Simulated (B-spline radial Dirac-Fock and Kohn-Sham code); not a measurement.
**Diagram lines of Th⁴⁶⁺**

System: Th⁴⁶⁺, [Kr] 4d8.

Input file task.json (cfg lists n, l and occupation; rrms is the nuclear radius in fm):

```json
{"items": [{
  "Z": 90,
  "q": 46,
  "cfg": [[1, 0, 2], [2, 0, 2], [2, 1, 6], [3, 0, 2], [3, 1, 6], [3, 2, 10], [4, 0, 2], [4, 1, 6], [4, 2, 8]],
  "A": 232,
  "rrms": 5.7848,
  "do": ["binding"]
}]}
```

Run with: `python xray_run.py task.json out`

Model: Dirac-Fock (average of configuration) total-energy differences with a finite nucleus, the Breit interaction including its frequency dependence, and self-energy and vacuum-polarisation corrections. Program: an atomic code on a B-spline grid. A line energy is the difference of two single-hole energies; the list is a selection of electric-dipole transitions between resolved j subshells. Electron correlation is not included.

```tsv
line	energy (eV)	wavelength (Å)
K-N3	109008.7	0.11374
K-N2	108759.0	0.11400
K-M3	105650.1	0.11735
K-M2	104849.1	0.11825
K-L3	93342.5	0.13283
K-L2	89949.8	0.13784
L1-N3	19843.7	0.62480
L1-N2	19593.9	0.63277
L2-N1	18649.4	0.66482
L1-M3	16485.0	0.75210
L1-M2	15684.1	0.79051
L3-N1	15256.6	0.81266
L2-M1	14550.6	0.85209
L3-M1	11157.9	1.1112
```

Values without a named source are computed, but for edge energies of neutral atoms, which are taken from tables.
